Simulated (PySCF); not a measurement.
Polarisability and C₆ of Po (polonium, neutral)

[Xe] 4f14 5d10 6s2 6p4, high-spin 3P determinant. Computed with PySCF 2.14 in aug-cc-pwCVTZ-DK3 (11s10p8d5f1g, 125 functions), with scalar relativity by spin-free X2C-1e. Coupled (time-dependent) response in atomic units; α is the mean over directions.

```
method  mean α (bohr³)         α xx, yy, zz  C₆ (like pair)  S(−4)
   PBE           48.54  44.67, 56.29, 44.67           603.0  597.2
```

S(−4) is the Cauchy moment in α(ω) = α(0) + S(−4) ω² + …

Reference α: 44 ± 4 bohr³ (recommended; Schwerdtfeger and Nagle, table of static dipole polarizabilities (2023 update)). Published C₆: 424.0 (Gould and Bucko (2016)).

Spin-orbit coupling is absent.

α(iu) at PBE:

```csv
u (hartree),α(iu) (bohr³)
0,48.54
0.0500,47.11
0.100,43.45
0.200,34.06
0.300,26.00
0.500,15.99
0.750,9.974
1.00,6.966
1.50,4.149
2.00,2.849
3.00,1.631
5.00,0.7488
```

A single London oscillator, α(iu) = α/(1 + u²/ω²), gives C₆ = (3/4) ω α². Matching the computed C₆ needs ω = 4 × 603.0 / (3 × 48.54²) = 0.341 hartree.

The components differ because the open shell of this determinant is not spherical; for a pure term their mean is the scalar polarisability.

Spin-orbit coupling is strong in this species (close to jj coupling), so the high-spin LS determinant is a model state, not a physical level.
